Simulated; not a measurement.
Consider the redistribution: `NC[SiH2]O` + `C[SiH2]C(N)=O` → `NC[SiH3]` + `C[SiH](O)C(N)=O`.

Computed with an electronic-structure code on PBE0-D4/def2-TZVP structures; ΔE is electronic, products minus reactants. CCSD(T)/CBS is the MP2 limit (def2-TZVPP, def2-QZVPP) plus CCSD(T) − MP2 in def2-TZVPP, frozen cores. Functionals use def2-TZVPP. Each species was taken in one conformer, which may not be the lowest.

```json
{"level": "ωB97X-V", "ΔE (kJ/mol)": "-6.4", "difference from CCSD(T)/CBS": "-0.7"}
{"level": "PBE", "ΔE (kJ/mol)": "-6.1", "difference from CCSD(T)/CBS": "-0.4"}
{"level": "r2SCAN", "ΔE (kJ/mol)": "-6.8", "difference from CCSD(T)/CBS": "-1.1"}
{"level": "HF/def2-TZVPP", "ΔE (kJ/mol)": "-6.3", "difference from CCSD(T)/CBS": "-0.6"}
{"level": "CCSD/def2-TZVPP", "ΔE (kJ/mol)": "-6.1", "difference from CCSD(T)/CBS": "-0.4"}
{"level": "CCSD(T)/def2-TZVPP", "ΔE (kJ/mol)": "-6.2", "difference from CCSD(T)/CBS": "-0.5"}
{"level": "HF/def2-QZVPP", "ΔE (kJ/mol)": "-6.2", "difference from CCSD(T)/CBS": "-0.5"}
{"level": "HF/CBS(def2)", "ΔE (kJ/mol)": "-6.2", "difference from CCSD(T)/CBS": "-0.5"}
{"level": "MP2/CBS(def2)", "ΔE (kJ/mol)": "-4.7", "difference from CCSD(T)/CBS": "1.0"}
{"level": "CCSD/CBS(def2)", "ΔE (kJ/mol)": "-5.7", "difference from CCSD(T)/CBS": "0.0"}
{"level": "CCSD(T)/CBS", "ΔE (kJ/mol)": "-5.7", "difference from CCSD(T)/CBS": "0"}
```

Largest T1 diagnostic among the species: 0.015.

CCSD(T)/CBS has its own doubt, a few kJ/mol and more with outer-core shells, so smaller differences from it don't rank the levels.

Wall-clock times of runs on species here (10 to 13 atoms): PBE0-D4/def2-TZVPP single point (4 runs), 1.9 to 5.5 s each on 2 to 4 threads, plus one NVIDIA H100 GPU for one of the runs; PBE0-D4/def2-TZVP vibrational analysis (3 runs), 81 s to 2.7 min each on 2 to 4 threads. They ran on AMD EPYC 7R13 or Arm Neoverse V2 (where recorded). Some hosts and some GPUs were shared, and the program was a development build.
